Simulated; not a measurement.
Basis sets compared for C18H28N⁺, a doped nanocrystal cut from the lattice of diamond (N on an inner site). The state is a singlet with charge 1. Geometry PBE-D4/def2-SVP. The program on 2 threads of AMD EPYC 7R13 on a shared host and a share (18 GiB) of an NVIDIA H100 80GB HBM3; times are rough, and most runs start from earlier orbitals.

```tsv
atom	x (Å)	y (Å)	z (Å)
C1	0.1407	0.3029	-1.5195
C2	-0.1520	2.7563	1.1805
C3	1.4747	-1.7991	-1.8939
C4	1.1620	0.6417	0.8082
C5	-1.0346	-1.8365	-2.1365
C6	-1.3128	0.6073	0.5708
C7	0.0081	-1.5472	0.1365
C8	-0.2864	0.8750	2.8539
C9	1.4601	-0.2697	-2.0573
C10	-1.0345	-0.3068	-2.2977
C11	0.2924	-2.4113	-2.6714
C12	1.1589	2.1673	0.6329
C13	-1.3187	2.1330	0.3958
N14	-0.0006	0.0012	-0.0011
C15	-0.2901	2.4065	2.6759
C16	1.3275	-2.1232	-0.3976
C17	1.0270	0.2981	2.2985
C18	-1.1678	-2.1590	-0.6386
C19	-1.4542	0.2640	2.0607
H20	0.1336	1.4002	-1.6169
H21	-0.1543	3.8565	1.0448
H22	2.4331	-2.2072	-2.2731
H23	2.0922	0.2142	0.4012
H24	-1.8901	-2.2717	-2.6911
H25	-2.1364	0.1552	-0.0045
H26	-0.0928	-1.7611	1.2125
H27	-0.3857	0.6149	3.9268
H28	1.5171	0.0089	-3.1293
H29	2.3425	0.2011	-1.5799
H30	-0.8947	-0.0254	-3.3614
H31	-2.0053	0.1355	-1.9975
H32	0.3938	-2.1927	-3.7548
H33	0.2989	-3.5165	-2.5675
H34	1.3309	2.4638	-0.4210
H35	2.0300	2.5564	1.1985
H36	-1.2959	2.4285	-0.6721
H37	-2.2915	2.4962	0.7854
H38	0.5432	2.8596	3.2522
H39	-1.2293	2.8356	3.0831
H40	2.2008	-1.7692	0.1858
H41	1.2866	-3.2200	-0.2375
H42	1.8999	0.7502	2.8121
H43	1.1055	-0.7921	2.4812
H44	-2.1462	-1.8301	-0.2352
H45	-1.1282	-3.2544	-0.4691
H46	-2.4205	0.6914	2.3979
H47	-1.5368	-0.8282	2.2289
```

Single mean-field runs in def2-SVP, def2-TZVP are fitted with def2-universal-jkfit.

| level | functions | energy (Eh) | HOMO (eV) | LUMO (eV) | wall time |
| --- | --- | --- | --- | --- | --- |
| PBE-D4/def2-SVP | 406 | -755.8652 | -10.35 | -3.46 | 4.2 s |
| PBE0-D4/def2-SVP | 406 | -755.9982 | -11.66 | -2.58 | 3.9 s |

Problem. Estimate the rows for PBE-D4/def2-TZVP, PBE0-D4/def2-TZVP (with forces).

Solution. 
```tsv
level	functions	energy (Eh)	HOMO (eV)	LUMO (eV)	wall time
PBE-D4/def2-TZVP	757	-756.6422	-10.32	-3.74	7.5 s
PBE0-D4/def2-TZVP (with forces)	757	-756.7638	-11.59	-2.91	8.5 s
```
